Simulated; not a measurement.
The numbers below are computed, except where a source is named.
Exchange energies: the exact (Fock) value of the Kohn-Sham orbitals and density-functional approximations, as 100 (|E| - |E exact|)/|E exact|, negative where the magnitude is too small. Species: Ge3+ [Ar] 3d10 4s1; N3+ [He] 2s2; Ra81+ [He] 2s2 2p3; Ag+ [Kr] 4d10. Level of theory: non-relativistic Kohn-Sham, PBE, spin-polarised, spherical densities, point nucleus (a radial shooting solver on a logarithmic mesh with Libxc functionals). Every spin shell is full or empty, so the densities are truly spherical. Functionals are evaluated on that one density, not self-consistently.

| functional | Ge3+ | N3+ | Ra81+ | Ag+ |
|---|---|---|---|---|
| exact (hartree) | -76.6094 | -5.12570 | -110.649 | -143.764 |
| LDA | -5.71 | -12.75 | -9.44 | -4.96 |
| PBE | -0.28 | -0.94 | -1.02 | -0.41 |
| RPBE | +0.02 | +0.61 | -0.16 | -0.21 |
| PW91 | +0.15 | -0.61 | -0.63 | +0.01 |
| PW86 | +0.24 | +0.75 | +0.05 | -0.15 |
| OPTX | +0.93 | 0.00 | +0.02 | +1.19 |
| B86b | +0.21 | -0.08 | -0.34 | +0.02 |
| G96 | +0.46 | -0.12 | -0.09 | +0.36 |
| APBE | +0.59 | +0.63 | +0.18 | +0.34 |
| TPSS | +0.09 | +0.52 | +0.01 | -0.24 |
| revTPSS | -0.64 | +0.31 | -0.59 | -0.89 |
| Tao-Mo | -0.50 | +0.68 | -0.32 | -0.78 |
| MVS | +0.11 | -0.59 | -0.48 | +0.09 |

Time and hardware: 4 timed runs behind this took 0.07 to 0.2 s of wall time each, on one thread (processor not recorded).
